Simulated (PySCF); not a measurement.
## ¹⁷O chemical shifts

Equivalent nuclei averaged, no relativistic terms, single conformer, gas phase. σ from GIAO-PBE0/pcSseg-1; GFN2-xTB geometry; PySCF.

Shieldings were converted by a linear fit to measured shifts: ¹⁷O (scatter 10.7 ppm rms, 12.2 ppm with the 3 outliers that the fit left out vs liquid water, solution or neat liquid). A few per cent of atoms miss by over 2 rms, more outside the fitted compound classes.

(1) Give the ¹⁷O shifts of `O[SiH]1O[SiH2]O[SiH2]O1`, `COC(=O)c1cpcpc1C=O`, `O=C(O)[SiH2][SiH2]O[SiH3]`.

(2) Order these by ¹⁷O shift, lowest first.
A. CCO/C=C(/C)CC
B. O=S(=O)(Cl)c1ccccc1F
C. CO[C@@H]1C[C@@H](C)[C@@H]1C

Answers

(1) 
```csv
compound,environment,δ (ppm)
[OH:1][SiH:2]1[O:3][SiH2:4][O:5][SiH2:6][O:7]1,"O3/7: oxygen bonded to 2 Si, in a 6-membered ring (×2)",56.3
[OH:1][SiH:2]1[O:3][SiH2:4][O:5][SiH2:6][O:7]1,"O5: oxygen bonded to 2 Si, in a 6-membered ring",39.4
[OH:1][SiH:2]1[O:3][SiH2:4][O:5][SiH2:6][O:7]1,"O1: oxygen bonded to Si, H",16.5
[CH3:1][O:2][C:3](=[O:4])[c:5]1[cH:6][p:7][cH:8][p:9][c:10]1[CH:11]=[O:12],O12: aldehyde oxygen,563.5
[CH3:1][O:2][C:3](=[O:4])[c:5]1[cH:6][p:7][cH:8][p:9][c:10]1[CH:11]=[O:12],O4: ester carbonyl oxygen,364.4
[CH3:1][O:2][C:3](=[O:4])[c:5]1[cH:6][p:7][cH:8][p:9][c:10]1[CH:11]=[O:12],O2: ester alkoxy oxygen,139.0
[O:1]=[C:2]([OH:3])[SiH2:4][SiH2:5][O:6][SiH3:7],O1: carbonyl oxygen,443.9
[O:1]=[C:2]([OH:3])[SiH2:4][SiH2:5][O:6][SiH3:7],O3: acid hydroxyl oxygen,185.8
[O:1]=[C:2]([OH:3])[SiH2:4][SiH2:5][O:6][SiH3:7],O6: oxygen bonded to 2 Si,-48.1
```

(2) C (-4.8 ppm, ether oxygen), A (62.9 ppm, ether oxygen), B (233.2 ppm, S=O oxygen).

In solution the two oxygens of a carboxylic acid give one averaged line by proton exchange, and hydrogen bonding shields acid and N–H amide carbonyl oxygens by tens of ppm; neither is in these numbers.

Cost: 6 timed runs behind this (PBE0/pcSseg-1 NMR shielding; inputs of 13 to 22 atoms) needed 18 s to 2.1 min of wall time each (median 40 s), on one thread of Arm Neoverse N1 or Arm Neoverse V1 (where recorded). Some hosts were shared, so the times are rough.
